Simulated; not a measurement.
Results of a calculation; reference values are marked as such.
All-electron atom: Pt2+ in [Xe] 4f14 5d8.

Code: a radial shooting solver on a logarithmic mesh with Libxc functionals. Model: Dirac Kohn-Sham, revPBE, spin-unpolarised, spherical densities, finite nucleus; open shells fill j = l - 1/2 first; Fermi nuclear charge, rms radius 5.427 fm.

Energy parts (hartree):
part                       energy
total                 -18442.2370
kinetic                21087.2490
electron-nucleus      -46302.7030
Hartree                 7130.1571
exchange-correlation    -356.9401

Orbitals (lengths in bohr, moments of r in powers of bohr; r(90%) holds 90 % of the orbital's charge):
orbital  occ.  eigenvalue (hartree)       <r^4>      <r^2>  r(90%)  small-component weight
1s1/2       2             -2877.280   4.523e-07  0.0004063  0.0313                8.75e-02
2s1/2       2             -505.7295  0.00006622   0.006146   0.112                2.00e-02
2p1/2       2             -484.8552  0.00003945   0.004356  0.0984                2.01e-02
2p3/2       4             -421.3245  0.00006034   0.005547   0.110                1.79e-02
3s1/2       2             -119.3645    0.002415    0.03995   0.275                6.66e-03
3p1/2       2             -109.9673    0.002110    0.03647   0.266                6.61e-03
3p3/2       4             -96.00159    0.002887    0.04292   0.288                5.98e-03
3d3/2       4             -80.31475    0.001924    0.03298   0.261                5.86e-03
3d5/2       6             -77.30439    0.002115    0.03474   0.267                5.69e-03
4s1/2       2             -26.24542     0.05480     0.1946   0.596                2.24e-03
4p1/2       2             -22.25280     0.05877     0.1989   0.607                2.15e-03
4p3/2       4             -18.92760     0.07987     0.2321   0.656                1.91e-03
4d3/2       4             -12.37926     0.09698     0.2467   0.690                1.71e-03
4d5/2       6             -11.76077      0.1065     0.2586   0.706                1.65e-03
4f5/2       6              -3.39793      0.2150     0.3200   0.827                1.27e-03
4f7/2       8              -3.27100      0.2284     0.3294   0.839                1.24e-03
5s1/2       2              -4.48794       1.514      1.020    1.36                5.51e-04
5p1/2       2              -3.21422       2.193      1.206    1.50                4.68e-04
5p3/2       4              -2.66409       3.171      1.446    1.64                3.96e-04
5d3/2       4              -0.97705       13.21      2.729    2.34                2.19e-04
5d5/2       4              -0.92192       15.31      2.930    2.43                2.05e-04
6s1/2       0              -0.80560       74.29      7.051    3.63                8.39e-05
6p1/2       0              -0.56189       159.4      10.26    4.41                5.64e-05
6p3/2       0              -0.50904       218.8      12.11    4.77                4.80e-05

The highest occupied level is 5d5/2 at -25.087 eV. The electron density at the nucleus is 1.976e+06 e/bohr^3.

Run time: the run behind this took 0.23 s on one thread (processor not recorded).
